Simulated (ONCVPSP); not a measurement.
Scattering properties, ONCV potential for phosphorus (P)

```
Element                 : phosphorus (P)
Generator               : ONCVPSP 4.0.1
Type                    : optimised norm-conserving Vanderbilt (ONCV)
Functional              : PBE
Relativity              : scalar-relativistic
Frozen core             : [He]
Valence charge          : 13
Reference configuration : 2s2 2p6 3s2 3p3
Partial waves           : 2s+3s: rc 1.05 bohr, ncon 5, nbas 8, qcut 9.7 1/bohr, 2 projectors; 2p+3p: rc 0.80 bohr, ncon 3, nbas 8, qcut 20 1/bohr, 2 projectors
Local potential         : polynomial inside 0.65 bohr (lpopt 5, dvloc0 6 Ha)
Core correction         : Teter function, fcfact 5.5, rcfact 1.5
```

The phase is arctan(r·R′/R) of the radial function R(r), unwrapped; energies in Ha, scanned from -8 to 5 Ha. A pole is an energy at which the radial function vanishes at the test radius. The pseudo phase is shifted by a multiple of π to meet the all-electron one at the reference energy, and phase errors are pseudo minus all-electron; the curves can meet again beyond the range given. Levels narrower than the energy grid can be missing from the lists of poles.

| channel | radius (bohr) | reference energy (Ha) | poles, all-electron | poles, pseudo | unbroken range about the reference energy with phases within 0.05 rad | phase error 1 Ha above the reference energy (rad) |
| --- | --- | --- | --- | --- | --- | --- |
| s | 1.07 | -0.51 | -5.95 | -5.95 | the whole range | +0.000 |
| p | 0.81 | -0.20 | -2.97 | -2.97 | the whole range | +0.000 |

Phases in the s channel:

```csv
E (Ha),all-electron,pseudo
-7.96,0.940,0.940
-7.24,0.347,0.348
-6.52,-1.213,-1.213
-5.80,-1.615,-1.615
-5.08,-1.755,-1.755
-4.36,-1.843,-1.843
-3.64,-1.919,-1.919
-2.92,-2.001,-2.001
-2.20,-2.100,-2.100
-1.48,-2.234,-2.234
-0.76,-2.431,-2.431
-0.04,-2.731,-2.731
0.68,-3.150,-3.150
1.40,-3.592,-3.592
2.12,-3.928,-3.929
2.84,-4.148,-4.149
3.56,-4.292,-4.293
4.28,-4.391,-4.392
5.00,-4.462,-4.464
```

Cost: the ONCVPSP run behind this took 2.8 s (wall time) on one thread (processor not recorded). Command: `oncvpsp.x < P.dat > P.out`.
